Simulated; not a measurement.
Sg, 106 electrons, occupied as [Rn] 5f14 6d4 7s2. All-electron calculation, scalar-relativistic Kohn-Sham, r2SCAN, spin-polarised, spherical densities, finite nucleus; open shells are filled with parallel spins first (spin-orbit coupling, left out, can overturn this in heavy ions); meta-GGA in the generalised Kohn-Sham scheme; Fermi nuclear charge, rms radius 5.97 fm (estimated from 0.836 A^(1/3) + 0.57 fm). Program: a radial shooting solver on a logarithmic mesh with Libxc functionals.

Normalised radial functions P(r) = r R(r), r in bohr:

| r | 6p down | 5f up | 7s up |
|---|---|---|---|
| 0.001226 | 0.0059 | 0.0000 | 0.0434 |
| 0.001438 | 0.0076 | 0.0000 | 0.0466 |
| 0.001688 | 0.0097 | 0.0000 | 0.0496 |
| 0.001981 | 0.0123 | 0.0000 | 0.0525 |
| 0.002325 | 0.0157 | 0.0000 | 0.0549 |
| 0.002706 | 0.0196 | 0.0000 | 0.0568 |
| 0.003176 | 0.0249 | 0.0000 | 0.0579 |
| 0.003727 | 0.0314 | 0.0000 | 0.0580 |
| 0.004373 | 0.0395 | 0.0000 | 0.0567 |
| 0.005132 | 0.0493 | 0.0000 | 0.0537 |
| 0.006023 | 0.0613 | 0.0001 | 0.0486 |
| 0.007068 | 0.0755 | 0.0001 | 0.0410 |
| 0.008228 | 0.0912 | 0.0002 | 0.0312 |
| 0.009656 | 0.1099 | 0.0003 | 0.0181 |
| 0.01133 | 0.1305 | 0.0006 | 0.0022 |
| 0.0133 | 0.1521 | 0.0010 | -0.0160 |
| 0.0156 | 0.1730 | 0.0018 | -0.0355 |
| 0.01831 | 0.1908 | 0.0031 | -0.0545 |
| 0.02149 | 0.2022 | 0.0054 | -0.0708 |
| 0.02502 | 0.2030 | 0.0089 | -0.0810 |
| 0.02936 | 0.1889 | 0.0148 | -0.0830 |
| 0.03445 | 0.1547 | 0.0245 | -0.0729 |
| 0.04043 | 0.0977 | 0.0396 | -0.0490 |
| 0.04744 | 0.0185 | 0.0626 | -0.0122 |
| 0.05568 | -0.0762 | 0.0967 | 0.0331 |
| 0.06534 | -0.1722 | 0.1451 | 0.0779 |
| 0.07606 | -0.2448 | 0.2069 | 0.1083 |
| 0.08926 | -0.2766 | 0.2894 | 0.1148 |
| 0.1047 | -0.2404 | 0.3869 | 0.0857 |
| 0.1229 | -0.1274 | 0.4906 | 0.0221 |
| 0.1442 | 0.0454 | 0.5842 | -0.0603 |
| 0.1693 | 0.2310 | 0.6441 | -0.1320 |
| 0.1986 | 0.3602 | 0.6422 | -0.1587 |
| 0.2313 | 0.3695 | 0.5588 | -0.1214 |
| 0.2714 | 0.2293 | 0.3710 | -0.0198 |
| 0.3185 | -0.0347 | 0.0867 | 0.1087 |
| 0.3737 | -0.3288 | -0.2626 | 0.2044 |
| 0.4386 | -0.5260 | -0.6230 | 0.2125 |
| 0.5147 | -0.5228 | -0.9290 | 0.1143 |
| 0.604 | -0.2921 | -1.1248 | -0.0581 |
| 0.7031 | 0.0779 | -1.1846 | -0.2251 |
| 0.8251 | 0.5047 | -1.1248 | -0.3302 |
| 0.9683 | 0.8432 | -0.9747 | -0.3151 |
| 1.136 | 1.0121 | -0.7788 | -0.1767 |
| 1.333 | 0.9980 | -0.5773 | 0.0465 |
| 1.565 | 0.8451 | -0.3978 | 0.2940 |
| 1.836 | 0.6262 | -0.2546 | 0.5060 |
| 2.138 | 0.4192 | -0.1551 | 0.6358 |
| 2.509 | 0.2427 | -0.0850 | 0.6806 |
| 2.944 | 0.1238 | -0.0425 | 0.6380 |
| 3.455 | 0.0578 | -0.0191 | 0.5324 |
| 4.054 | 0.0234 | -0.0076 | 0.3968 |
| 4.758 | 0.0080 | -0.0026 | 0.2632 |
| 5.583 | 0.0023 | -0.0007 | 0.1536 |
| 6.5 | 0.0006 | -0.0002 | 0.0812 |
| 7.628 | 0.0001 | 0.0000 | 0.0359 |
| 8.951 | 0.0000 | 0.0000 | 0.0134 |
| 10.5 | 0.0000 | 0.0000 | 0.0042 |

6p down: eigenvalue -39.937 eV, 4 radial nodes at r = 0.0490, 0.139, 0.313, 0.683 bohr, <r> = 1.36 bohr, 90 % of the charge inside 1.96 bohr. 5f up: eigenvalue -30.084 eV, 1 radial node at r = 0.332 bohr, <r> = 0.866 bohr, 90 % of the charge inside 1.34 bohr. 7s up: eigenvalue -7.859 eV, 6 radial nodes at r = 0.0116, 0.0496, 0.129, 0.278, 0.574, 1.29 bohr, <r> = 2.91 bohr, 90 % of the charge inside 4.25 bohr.

The calculation behind this took 0.38 s of wall time on one thread (processor not recorded).
